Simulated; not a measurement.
The first iterations of a band of CH5Ga + ClH (9 atoms, charge 0, multiplicity 1).

These are results of RKS PBE0-D4/def2-SVP, not measurements.

- movable images: 5
- climbing image: yes
- spring: 5.0 eV/Å²
- optimiser: quadratic models (default)
- start path: through a guess of the saddle point
- force threshold: 0.05 eV/Å
- iteration limit: 60
- end points: relaxed

Image 0:

```xyz
9
Properties=species:S:1:pos:R:3
Ga 0.002 0.030 0.249
C 0.036 0.294 2.212
H -0.909 -0.005 2.694
H 0.873 -0.235 2.693
H 0.174 1.367 2.426
H 1.359 -0.089 -0.541
H -1.347 0.237 -0.538
Cl -0.331 -2.729 0.605
H -0.362 -2.570 1.884
```

Image 6:

```xyz
9
Properties=species:S:1:pos:R:3
Ga -0.076 -0.589 -0.375
C -0.021 -0.100 2.645
H -0.907 0.118 3.255
H 0.877 -0.134 3.276
H 0.103 0.708 1.907
H 1.402 -0.105 -0.483
H -1.404 0.220 -0.485
Cl -0.325 -2.737 -0.222
H -0.153 -1.083 2.167
```

| iteration | highest image above the first end (eV) | largest band force component (eV/Å) |
| --- | --- | --- |
| 1 | 1.529 | 7.591 |
| 2 | 0.798 | 2.459 |
| 3 | 0.367 | 1.512 |

**Question.** Does the band converge within its limit, and where does its top end?

**Answer.** The run converged. It ended after 11 iterations with the highest image 0.321 eV above the first end. A vibrational analysis at the climbing image gives one clearly imaginary mode, 794i cm⁻¹: a first-order saddle point. The orbitals stay closed-shell, which can raise the energy where a bond breaks towards radicals; this wasn't checked here.

The run took 4.1 min on 2 threads of Arm Neoverse N1 (shared host), peak memory 0.21 GiB.
